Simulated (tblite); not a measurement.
Species: C2H8N2SSi3.
SMILES with atom numbers: `[N:1]#[C:2][SiH2:3][Si@@H:4]1[CH2:5][S:6][Si@@H:7]1[NH2:8]` (hydrogens: H9, H10 on Si3; H11 on Si4; H12, H13 on C5; H14 on Si7; H15, H16 on N8)

Structure optimised with GFN2-xTB, isolated species.

(1) List the bond lengths, angles and torsions at this level.

Results:

(1) 
```tsv
bond	length (Å)
N1≡C2	1.146
C2–Si3	1.867
Si3–Si4	2.324
Si4–C5	1.934
C5–S6	1.842
S6–Si7	2.173
Si7–N8	1.721
Si4–Si7	2.330
Si3–H9	1.469
Si3–H10	1.466
Si4–H11	1.477
C5–H12	1.088
C5–H13	1.088
Si7–H14	1.468
N8–H15, N8–H16	1.007
```

Bonds in one row agree within 0.01 Å and their mean is given. A selection of angles:
```tsv
angle	degrees
N1–C2–Si3	177.7
C2–Si3–Si4	104.8
Si3–Si4–C5	110.8
Si3–Si4–Si7	121.5
C5–Si4–Si7	83.5
Si4–C5–S6	103.5
C5–S6–Si7	90.3
S6–Si7–N8	107.9
Si4–Si7–S6	82.3
Si4–Si7–N8	111.5
H15–N8–Si7	119.1
H16–N8–Si7	119.6
```

Torsions: C2–Si3–Si4–C5 156° (antiperiplanar); Si3–Si4–C5–S6 -116° (anticlinal); Si4–C5–S6–Si7 -5° (synperiplanar); C5–S6–Si7–N8 115° (anticlinal); Si3–Si4–Si7–S6 106° (anticlinal).

The 4-membered ring Si4–C5–S6–Si7 has internal angles of 82.3° to 103.5° (sum 360°, against 360° for a flat polygon); it is slightly puckered (a soft mode that the optimisation may not have finished), 0.04 Å rms from its mean plane, widest ring torsion 5°. Si7 (SiH silicon) has angles from 82.3° to 125.3°. S6 (sulfur bonded to C and Si) is bent (angle 90.3°). The C–Si distances run from 1.867 Å (C2–Si3, drawn single) to 1.934 Å (Si4–C5, drawn single), a spread of 0.067 Å. Si4 (SiH silicon) has angles from 83.5° to 121.5°. N8 (silicon-bound nitrogen) has angles 119.6°, 119.1° and 110.2°, sum 348.9°, 0.23 Å off the plane of its three neighbours. Si3 (SiH2 silicon) is distorted tetrahedral (angles from 103.6° to 117.2°).

Point group: C1 (no symmetry element, even within 0.4 Å). Its lowest GFN2-xTB frequency is 10i cm⁻¹, too small to tell a flat minimum from a shallow saddle. The numbers are those of one conformer (C2–Si3–Si4–C5 156°, S6–Si7–N8–H 39° and 179°). 3 starts were optimised and ended at 0.00, 0.70 and 1.19 kcal/mol (GFN2-xTB); the lowest of these is shown.

All values are computed, not measured.

Wall-clock times with 16 atoms in the input: GFN2-xTB harmonic vibrations run, 3.1 s; GFN2-xTB geometry optimisation, 4.1 s. They ran on one thread of Intel Xeon at 2.5 GHz. Each time covers all that its run computed. The hosts were shared with other jobs.
